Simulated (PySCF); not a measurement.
Point-charge models of `p1c(n(C2CC2)cc1)C#N` against its computed dipole.

Coordinates (GFN2-xTB, Å) and charges (e) from the PBE0/pcSseg-1 density (PySCF):

| atom | x | y | z | Mulliken | IAO | Hirshfeld | ESP-fitted |
| --- | --- | --- | --- | --- | --- | --- | --- |
| N1 | 0.005 | 3.662 | 0.327 | -0.2422 | -0.2481 | -0.2198 | -0.4726 |
| C2 | 0.520 | 2.641 | 0.198 | +0.0733 | +0.1259 | +0.0566 | +0.4210 |
| C3 | 1.165 | 1.416 | 0.041 | -0.0661 | -0.2238 | -0.0297 | -0.1908 |
| P4 | 2.891 | 1.203 | -0.078 | +0.4518 | +0.3377 | +0.0690 | -0.0326 |
| C5 | 2.600 | -0.517 | -0.226 | -0.4616 | -0.4191 | -0.1388 | -0.1717 |
| C6 | 1.269 | -0.828 | -0.179 | +0.2212 | -0.0796 | -0.0077 | -0.3003 |
| N7 | 0.464 | 0.243 | -0.033 | -0.5824 | -0.0165 | +0.0193 | +0.2373 |
| C8 | -0.958 | 0.204 | 0.056 | +0.0019 | -0.0421 | +0.0178 | -0.1379 |
| C9 | -1.643 | -0.903 | 0.804 | -0.1992 | -0.2942 | -0.0829 | -0.2593 |
| C10 | -1.747 | -0.832 | -0.690 | -0.2005 | -0.2939 | -0.0825 | -0.3070 |
| H11 | 3.376 | -1.250 | -0.342 | +0.1226 | +0.1734 | +0.0514 | +0.1732 |
| H12 | 0.850 | -1.816 | -0.247 | +0.1235 | +0.1624 | +0.0635 | +0.2409 |
| H13 | -1.373 | 1.202 | 0.131 | +0.1651 | +0.1763 | +0.0578 | +0.1914 |
| H14 | -2.506 | -0.651 | 1.400 | +0.1492 | +0.1642 | +0.0602 | +0.1562 |
| H15 | -1.026 | -1.675 | 1.238 | +0.1474 | +0.1568 | +0.0528 | +0.1359 |
| H16 | -2.684 | -0.527 | -1.130 | +0.1492 | +0.1646 | +0.0603 | +0.1729 |
| H17 | -1.210 | -1.559 | -1.279 | +0.1469 | +0.1560 | +0.0529 | +0.1433 |

Task: Compute μ = Σ q r for each scheme (1 e·Å = 4.803 D) and compare with the dipole of the full density.

Result: The full density gives (-1.75, -5.45, -0.39) D, 5.74 D in size; dipole vectors point from the negative to the positive end.

| scheme | μx | μy | μz | size (D) | share of the full size (%) | angle to the full dipole (°) |
| --- | --- | --- | --- | --- | --- | --- |
| Mulliken | -0.28 | -3.90 | -0.27 | 3.92 | 68 | 14 |
| IAO | -0.49 | -3.39 | -0.27 | 3.44 | 60 | 9 |
| Hirshfeld | -0.90 | -3.54 | -0.27 | 3.66 | 64 | 3 |
| ESP-fitted | -1.75 | -5.47 | -0.39 | 5.76 | 100 | 0 |

Task: Which set comes closest?

Result: Length of the difference vector: ESP-fitted 0.02 D, Hirshfeld 2.10 D, Mulliken 2.13 D, IAO 2.42 D. Closest: ESP-fitted. 

Task: What is left for the Hirshfeld atoms' own dipoles?

Result: The shares of the density sum to the whole, so what Σ q r misses lies in dipoles about the nuclei. The atomic dipoles sum to (-1.75, -5.45, -0.39) − (-0.90, -3.54, -0.27) = (-0.85, -1.91, -0.12) D, 2.10 D in size.

Task: With the origin at the mean of the coordinates, (0.000, 0.001, -0.001) Å, which are the largest single terms, by size, of the IAO dipole along the direction of the full one?

Result: N1 +4.17, P4 -3.27, C10 -1.93, C9 -1.84, C3 +1.83 D; all 17 atoms together +3.39 D. The single terms depend on the origin, their sum doesn't.

Task: Give the size of the full dipole in other units.

Result: 5.74 D = 2.258 au = 1.195 e·Å = 19.14 × 10⁻³⁰ C·m.

Isolated species at its GFN2-xTB geometry (one conformer only).

Conformer computed: `[N:1]#[C:2][c:3]1[p:4][cH:5][cH:6][n:7]1[CH:8]1[CH2:9][CH2:10]1`: C6–N7–C8–C9 38°.

The PBE0/pcSseg-1 NMR shielding run behind this (17 atoms in its input) took 39 s of wall time on one thread of Arm Neoverse V1, with a peak memory of 0.94 GiB. The host was shared with other jobs, which can slow a run.
